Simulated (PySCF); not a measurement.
Species: C₂H₆GeS₂.
Cartesian coordinates in Å at the PBE0-D3(BJ)/def2-SVP level; atoms count from 1:
```
atom  x, y, z in Å
C1    -1.1883   -1.1057    0.0207
C2    -0.7803    0.2354   -0.4848
S3    -1.5021    1.0138   -1.7132
Ge4    0.7456    1.1105    0.4113
S5     2.4554   -0.3282    0.5135
H6    -0.3105   -1.7729    0.0720
H7    -1.5544   -1.0113    1.0590
H8    -1.9757   -1.5546   -0.6005
H9     1.1187    2.3838   -0.3572
H10    0.4120    1.3924    1.8885
H11    2.6201   -0.3764   -0.8271
```

The calculation used PySCF 2.14.0, delta-SCF UKS SCAN, pcX-2 on the ionised atom, pcseg-1 elsewhere, spin-free X2C. These are vertical core ionisation energies against the vacuum level, from separate self-consistent calculations with and without the core hole.

One binding energy is withheld.

```json
{"atom(s)": "C1", "bonded to": "C and 3 H", "level": "C 1s", "binding energy (eV)": "291.18"}
{"atom(s)": "S3", "bonded to": "C (double bond)", "level": "S 1s", "binding energy (eV)": "2476.51"}
{"atom(s)": "S5", "bonded to": "H and Ge", "level": "S 1s", "binding energy (eV)": "?"}
```

Question: Fill in S 1s for S5.

Answer: 2476.97 eV (sulfur bonded to Ge and H). The other listed S 1s value is that of S3; the shift against it is +0.46 eV.

Lowest listed S 1s: S3, bonded to C (double bond). Highest, 0.46 eV above it: S5, bonded to H and Ge.

Question: Which effective nuclear charge Zeff reproduces each element's mean 1s value in the hydrogen-like formula E = 13.606 eV × Zeff²?

Answer: C (Z = 6): mean 291.2 eV, Zeff = 4.63, Z − Zeff = 1.37; S (Z = 16): mean 2476.7 eV, Zeff = 13.49, Z − Zeff = 2.51. Means run over the listed sites, weighted by atom count.

The list is incomplete; no value stands for C 1s of C2 (hole states with ⟨S²⟩ of 1 or more are left out). No level of germanium is listed. One conformer (not necessarily the lowest) at the PBE0-D3(BJ)/def2-SVP geometry, without solvent, vibrations or thermal averaging.

Time and hardware: the PySCF run behind this (11 atoms in its input) took 80 s of wall time on one thread of Arm Neoverse N1, with a peak memory of 0.64 GiB. The host was shared with other jobs.
